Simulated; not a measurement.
Species: CH₂BF, SMILES `B[C]F` (charge 0, multiplicity 3).

Problem. Give a relaxed geometry from the program with PBE0-D3(BJ)/def2-TZVP.

Solution. One answer among several that fit: the end point of this relaxation (other conformers can exist; outside a Z-matrix the atoms follow the SMILES, hydrogens last).
Cartesian coordinates (Å) in one orientation:
```xyz
5

B     -0.575    -0.046     0.000
C      0.873    -0.457     0.007
F      1.939     0.273    -0.002
H     -1.410    -0.893     0.011
H     -0.826     1.123    -0.016
```
